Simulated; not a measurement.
Reaction (redistribution): `[OH][Ti]([OH])([OH])[SH]` + `CC1=CC(C(F)(F)F)=[O+][Ti-]([OH])([F])([Cl])[O]1` → `CC1=CC(C(F)(F)F)=[O+][Ti-]([OH])([OH])([OH])[O]1` + `[OH][Ti]([F])([SH])[Cl]`

Gas-phase electronic energies from the program, PBE0-D4/def2-TZVP geometries. CBS: MP2 limit from def2 TZ/QZ plus the TZ coupled-cluster correction, frozen cores. Functionals use def2-TZVPP. B3LYP here is the variant with VWN-RPA as its local correlation; programs differ in this. For Ti outer-core shells are correlated without core-valence functions, which leaves a few kJ/mol of doubt a bond. Scalar relativity is left out up to krypton. One conformer a species, not always the lowest.

```csv
level,ΔE (kcal/mol),difference from CCSD(T)/CBS
r2SCAN-D4,-0.5,0.1
B3LYP-D4,-0.3,0.3
r2SCAN,-0.6,0.0
B3LYP,-0.7,-0.1
CCSD/def2-TZVPP,-0.1,0.5
CCSD(T)/def2-TZVPP,-0.5,0.1
HF/def2-QZVPP,0.8,1.4
MP2/def2-QZVPP,-1.3,-0.7
MP2/CBS(def2),-1.3,-0.7
CCSD/CBS(def2),-0.2,0.4
CCSD(T)/CBS,-0.6,0
```

Largest T1 diagnostic among the species: 0.025, so the coupled-cluster value is less sure than usual.

In def2-TZVPP, CCSD(T) changes the Hartree–Fock value by −1.3 kcal/mol (the triples alone add −0.4 kcal/mol) and MP2 changes it by −2.0 kcal/mol.

CCSD(T)/CBS has its own doubt, a few kJ/mol and more with outer-core shells, so smaller differences from it don't rank the levels.

Wall-clock times of runs on species here (7 to 21 atoms): PBE0-D4/def2-TZVPP single point (4 runs), 2.5 to 7.5 s each on 2 to 11 threads, plus one NVIDIA H100 GPU for 2 of the runs; PBE0-D4/def2-TZVP vibrational analysis, 2.9 min on 4 threads. They ran on AMD EPYC 7R13 or Arm Neoverse V1. The hosts were shared, and the program was a development build.
